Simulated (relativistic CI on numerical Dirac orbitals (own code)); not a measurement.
## Slater and spin-orbit integrals, Cf XLVII

Calculated at this level of theory: Dirac-Coulomb-Breit CI, KLI orbitals optimised for each configuration, model QED (radiative potential, 1s self-energy scaled to tabulated hydrogen-like ionisation energies), unscaled Slater integrals (own radial code, finite nucleus).

Slater integrals F^k, G^k are unscaled and averaged over j, outside the closed core [Ar] 3d10 4p6 4d10; ζ comes from projecting the Hamiltonian with its Breit term on Σ l·s of the shell.

- 4s²4f⁶: F^2(4f,4f) = 378100, F^4(4f,4f) = 247710, F^6(4f,4f) = 181560, ζ(4f) = 45849 cm⁻¹; <r>(4f) = 0.2806, <r^2>(4f) = 0.08959 (bohr units).
- 4s²4f⁵5s: F^2(4f,4f) = 380530, F^4(4f,4f) = 249400, F^6(4f,4f) = 182830, ζ(4f) = 46530, G^3(4f,5s) = 50150 cm⁻¹; <r>(4f) = 0.2791, <r^2>(4f) = 0.08859, <r>(5s) = 0.4992, <r^2>(5s) = 0.2784 (bohr units).
- 4s²4f⁵5p: F^2(4f,4f) = 380720, F^4(4f,4f) = 249530, F^6(4f,4f) = 182940, ζ(4f) = 46600, F^2(4f,5p) = 153990, G^2(4f,5p) = 43578, G^4(4f,5p) = 42392, ζ(5p) = 758570 cm⁻¹; <r>(4f) = 0.279, <r^2>(4f) = 0.08851, <r>(5p) = 0.5312, <r^2>(5p) = 0.3168 (bohr units).

Averages of the first 5 configurations, taken without configuration mixing, which lowers the lowest level and can move excited configurations by several eV; other configurations of the list can lie among them:

```json
{"Configuration": "4s²4f⁶", "Parity": "even", "States": "3003", "Average energy above the lowest level (eV)": "83.2"}
{"Configuration": "4s²4f⁵5s", "Parity": "odd", "States": "4004", "Average energy above the lowest level (eV)": "503.9"}
{"Configuration": "4s²4f⁵5p", "Parity": "even", "States": "12012", "Average energy above the lowest level (eV)": "683.0"}
{"Configuration": "4s4f⁷", "Parity": "odd", "States": "6864", "Average energy above the lowest level (eV)": "1376.1"}
{"Configuration": "4s²4f⁵6s", "Parity": "odd", "States": "4004", "Average energy above the lowest level (eV)": "1217.8"}
```

The run behind this took 1.4 s of wall time on one thread (processor not recorded).
